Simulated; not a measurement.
Relaxation path of CH4Si2 (drawn as [C]1[SiH2][SiH2]1). Method: PBE-D3(BJ)/def2-TZVP, restricted as run.

```xyz
7

Si     1.1307     0.1100    -0.0698
Si    -1.1287    -0.1456    -0.0092
C      0.0331    -0.6166    -1.3685
H      1.4739     1.5320    -0.2191
H      1.7708    -0.8368     0.8554
H     -1.7883     1.1629    -0.1317
H     -1.4914    -1.2059     0.9429
```
Charge 0, spin multiplicity 1.

Energy above the end point at the optimiser's evaluations (trial steps that it rejected included):

(evaluation, kcal/mol): (1, 61.25); (3, 29.62); (5, 23.37); (7, 22.16); (9, 18.59); (11, 16.14); (12, 14.36); (14, 9.82); (16, 4.26); (18, 1.06); (20, 0.17); (22, 0.00)

Distances along the way (Å):

```
evaluation  Si1–Si2
----------  -------
1              2.27
5              2.77
9              2.99
13             2.90
17             3.27
22             3.38
```

Outcome: it rearranges (lost Si1–Si2), SMILES [SiH2]=C=[SiH2]; minimum (D2d). Another start of this set ends 29.0 kcal/mol lower at this level (bonds 1 C–H, 2 C–Si, 3 H–Si, 1 Si–Si, with one of the silicon-bound H atoms leaning toward the other Si; Cs).
